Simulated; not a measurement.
The gradient vanishes at this geometry of H3HfO3, reached from a start meant as Hf(OH)3.

```xyz
7

Hf    -0.0006     0.0000     0.0001
O      1.7429    -0.0330    -0.8554
H      2.6606    -0.3198    -0.9160
O     -0.3033    -1.0165     1.6273
H     -0.8543    -1.3226     2.3558
O     -1.4407     1.0501    -0.7722
H     -1.8045     1.6421    -1.4395
```
Charge 0, spin multiplicity 2.

Problem. A frequency calculation with PBE/def2-TZVP with def2 ECPs, unrestricted as run follows. What does it show?

Solution. Minimum. Vibrational wavenumbers (cm⁻¹): 63, 139, 139, 222, 297, 297, 324, 324, 329, 652, 653, 670, 3846, 3846, 3848. At this point <S²> = 0.75. Spin–orbit coupling is left out, which matters for heavy atoms. The multiplicity was held at 2; other spin states were not compared, but a doublet is expected for Hf(III), with one electron outside closed shells.
